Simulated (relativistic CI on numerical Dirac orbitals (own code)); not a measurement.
Calculated at this level of theory: Dirac-Coulomb-Breit CI, KLI orbitals optimised for each configuration, a model potential for QED, unscaled Slater integrals (own radial code, finite nucleus).

Configurations in the expansion (outside the closed core 1s2): 2s2 2p3, 2s 2p4, 2p5, 2s2 2p2 3s, 2s2 2p2 3p, 2s2 2p2 3d, 2p4 3s, 2p4 3p, 2p4 3d, 2s 2p3 3s, 2s 2p3 3p, 2s2 2p2 4s, 2s 2p3 3d, 2s2 2p2 4p, 2s2 2p2 4d, 2s2 2p2 4f, 2s2 2p 3s2, 2s2 2p 3s 3p, 2s2 2p 3s 3d, 2s2 2p2 5s, 2s2 2p 3p2, 2s2 2p2 5p, 2s2 2p2 5d, 2s2 2p2 5f, 2s2 2p2 5g, 2s2 2p 3p 3d, 2s 2p3 4s, 2s 2p2 3s2, 2s2 2p 3d2, 2s 2p3 4p, 2s 2p3 4d, 2s 2p3 4f, 2s 2p2 3s 3p, 2s 2p2 3s 3d, 2s 2p2 3p2, 2s 2p2 3p 3d. Levels of other configurations are missing.

At this charge energies of transitions that change n are usually good to better than 1 %, and those within a shell (Δn = 0) to a few per cent.

Outline of the computed level scheme of Lr XCVII. Lowest level of each configuration: 2s2 2p3 2P°_3/2 at 0.0 eV; 2s 2p4 4P_5/2 at 7637.0 eV; 2p5 2P°_3/2 at 15569.5 eV; 2s2 2p2 3s 4P_1/2 at 16547.2 eV; 2s2 2p2 3p 2P°_1/2 at 16729.8 eV; 2s2 2p2 3d 2D_3/2 at 18947.9 eV; 2s 2p3 3s 4P°_5/2 at 24166.2 eV; 2s 2p3 3p 2D_5/2 at 24360.2 eV; 2s2 2p2 4s 4P_1/2 at 24543.2 eV.

Some strong electric-dipole decays among the lowest 39 levels: 2s2 2p2 3d 2D_5/2 → 2s2 2p3 2P°_3/2 (5.9e+15 s⁻¹); 2s 2p3 3p 2P_1/2 → 2s2 2p3 2P°_3/2 (2.9e+15 s⁻¹); 2s 2p3 3p 2D_5/2 → 2s2 2p3 2P°_3/2 (2.4e+15 s⁻¹); 2s 2p3 3p 2D_3/2 → 2s2 2p3 2P°_3/2 (1.5e+15 s⁻¹); 2s2 2p2 3s 4P_1/2 → 2s2 2p3 2P°_3/2 (1.4e+15 s⁻¹); 2s2 2p2 3s 2P_1/2 → 2s2 2p3 4S°_3/2 (1.2e+15 s⁻¹); 2s 2p3 3s 2P°_3/2 → 2s 2p4 4P_5/2 (1.0e+15 s⁻¹); 2s2 2p2 3d 2D_3/2 → 2s2 2p3 2P°_3/2 (1.0e+15 s⁻¹).

LS names give the leading component of a level, which can be under half, so a name can repeat, a term be missing and a line seem to break the LS rules.

Cost: the run behind this took 2.4 s (wall time) on one thread (processor not recorded).
